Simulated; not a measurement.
Born–Oppenheimer molecular dynamics of CH₉NSSi₂ (14 atoms, charge 0, multiplicity 1). It starts from a relaxed structure.

All numbers below come from RKS PBE0-D4/STO-3G.

```yaml
ensemble: NVE (velocity Verlet)
time_step: 0.5 fs
steps_asked: 301
starting_velocities_drawn_for: 1000 K
seed: 62176
```

First frame:

```xyz
14
Properties=species:S:1:pos:R:3
N -0.650 2.145 0.987
C -0.982 0.826 0.336
Si 0.520 -0.314 0.489
Si 0.191 -2.239 -0.630
S 2.205 0.806 -0.173
H 0.242 2.458 0.511
H -1.362 2.835 0.621
H -1.845 0.391 0.864
H -1.279 0.928 -0.725
H 0.750 -0.574 1.892
H 0.065 -1.991 -2.046
H 1.292 -3.151 -0.435
H -1.018 -2.889 -0.183
H 1.858 0.741 -1.480
```

How far do the bonds stretch over the last three quarters of this one trajectory? (Pairs bonded in most of those frames.)


```csv
bond,mean (Å),spread (Å),shortest,longest
N1–C2,1.517,0.038,1.44,1.59
N1–H6,1.058,0.013,1.03,1.09
N1–H7,1.058,0.011,1.03,1.08
C2–Si3,1.909,0.033,1.84,1.96
C2–H8,1.121,0.073,1.00,1.24
C2–H9,1.115,0.049,1.01,1.23
Si3–Si4,2.257,0.040,2.19,2.31
Si3–S5,2.127,0.029,2.07,2.18
Si3–H10,1.447,0.013,1.42,1.47
Si4–H11,1.454,0.063,1.36,1.55
Si4–H12,1.450,0.018,1.42,1.48
Si4–H13,1.450,0.022,1.41,1.49
S5–H14,1.356,0.021,1.32,1.39
```

Mean temperature of the second half: 492 K. The conserved energy stayed within 0.9 meV per atom of its start (net change 0.68 meV per atom), so the integration is sound. The temperature averaged 0.49 of the 1000 K drawn at the start: a run that starts near a minimum puts about half its kinetic energy into the potential. A run of 0.15 ps of so small a system gives no equilibrium averages. Limits of this set-up: minimal basis.

The run took 13 min on 1 thread of Arm Neoverse V1, on a shared host, peak memory 0.11 GiB.
